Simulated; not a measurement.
Species: Ds. Configuration: [Rn] 5f14 6d9 7s1 (a chosen configuration; the ground configuration is not known).

All-electron calculation, Dirac Kohn-Sham, PW91, spin-unpolarised, spherical densities, finite nucleus; open shells fill j = l - 1/2 first; Fermi nuclear charge, rms radius 6.05 fm (estimated from 0.836 A^(1/3) + 0.57 fm). Program: a radial shooting solver on a logarithmic mesh with Libxc functionals.

Energy parts (hartree):
total: -45065.0301
kinetic: 63031.5566
electron-nucleus: -123608.0104
Hartree: 16192.1548
exchange-correlation: -680.7312

Orbitals (lengths in bohr, moments of r in powers of bohr; <r^-3> diverges for s and p1/2; r(90%) holds 90 % of the orbital's charge):
\begin{tabular}{lrrrr}
orbital & occ. & eigenvalue (hartree) & <r^-3> & r(90%) \\ \hline
1s1/2 & 2 & -6695.813 & - & 0.0193 \\
2s1/2 & 2 & -1348.021 & - & 0.0673 \\
2p1/2 & 2 & -1312.896 & - & 0.0569 \\
2p3/2 & 4 & -953.2542 & 69100 & 0.0743 \\
3s1/2 & 2 & -358.9855 & - & 0.164 \\
3p1/2 & 2 & -341.7254 & - & 0.156 \\
3p3/2 & 4 & -255.1645 & 18610 & 0.188 \\
3d3/2 & 4 & -227.9039 & 3368 & 0.166 \\
3d5/2 & 6 & -212.7660 & 2277 & 0.175 \\
4s1/2 & 2 & -101.1680 & - & 0.340 \\
4p1/2 & 2 & -92.74597 & - & 0.338 \\
4p3/2 & 4 & -68.27846 & 5407 & 0.396 \\
4d3/2 & 4 & -55.10189 & 953.9 & 0.394 \\
4d5/2 & 6 & -51.07182 & 622.0 & 0.409 \\
4f5/2 & 6 & -33.75720 & 168.1 & 0.393 \\
4f7/2 & 8 & -32.58106 & 152.8 & 0.400 \\
5s1/2 & 2 & -25.50964 & - & 0.663 \\
5p1/2 & 2 & -21.78453 & - & 0.680 \\
5p3/2 & 4 & -14.89515 & 1514 & 0.799 \\
5d3/2 & 4 & -9.45273 & 239.2 & 0.865 \\
5d5/2 & 6 & -8.46686 & 152.5 & 0.903 \\
5f5/2 & 6 & -2.12368 & 29.23 & 1.13 \\
5f7/2 & 8 & -1.92676 & 26.00 & 1.16 \\
6s1/2 & 2 & -4.29821 & - & 1.38 \\
6p1/2 & 2 & -3.00386 & - & 1.50 \\
6p3/2 & 4 & -1.66298 & 271.2 & 1.87 \\
6d3/2 & 4 & -0.26721 & 22.93 & 2.84 \\
6d5/2 & 5 & -0.17908 & 12.84 & 3.20 \\
7s1/2 & 1 & -0.29582 & - & 3.93 \\
7p1/2 & 0 & -0.08682 & - & 5.80 \\
\end{tabular}

The highest occupied level is 6d5/2 at -4.873 eV. The density falls to 0.001 e/bohr^3 at r = 4.45 bohr.

Timing: the run behind this needed 0.31 s (wall time) on one thread (processor not recorded).
